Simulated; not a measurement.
No LXXII, 31 electrons, occupied as [Ar] 3d10 4s2 4p1. Method: scalar-relativistic Kohn-Sham, LDA (Slater exchange, VWN5 correlation), spin-polarised, spherical densities, finite nucleus; open shells are filled with parallel spins first (spin-orbit coupling, left out, can overturn this in heavy ions); Fermi nuclear charge, rms radius 5.9 fm (estimated from 0.836 A^(1/3) + 0.57 fm); computed with a radial shooting solver on a logarithmic mesh with Libxc functionals.

Unscreened Slater integrals over Kohn-Sham orbitals (eV). They are taken over the spin-up orbitals.

integral,value
"F0(4p,4p)",94.227
"F2(4p,4p)",48.461
"F0(4p,4s)",96.733
"G1(4p,4s)",63.814
"F0(4p,3d)",118.69
"F2(4p,3d)",35.693
"G1(4p,3d)",11.527
"G3(4p,3d)",11.818
"F0(4p,3p)",116.80
"F2(4p,3p)",37.838
"G0(4p,3p)",10.522
"G2(4p,3p)",12.544
"F0(4s,4s)",99.618
"F0(4s,3d)",123.58
"G2(4s,3d)",12.818
"F0(4s,3p)",121.49
"G1(4s,3p)",13.109
"F0(3d,3d)",208.64
"F2(3d,3d)",107.21
"F4(3d,3d)",69.196
"F0(3d,3p)",195.85
"F2(3d,3p)",94.106
"G1(3d,3p)",102.35
"G3(3d,3p)",67.953
"F0(3p,3p)",188.75
"F2(3p,3p)",93.727

Derived for the open shells (J is the average intra-shell exchange parameter used in DFT+U). 4p: J = F2/5 = 9.692 eV.

The run behind this took 0.16 s on one thread (processor not recorded).
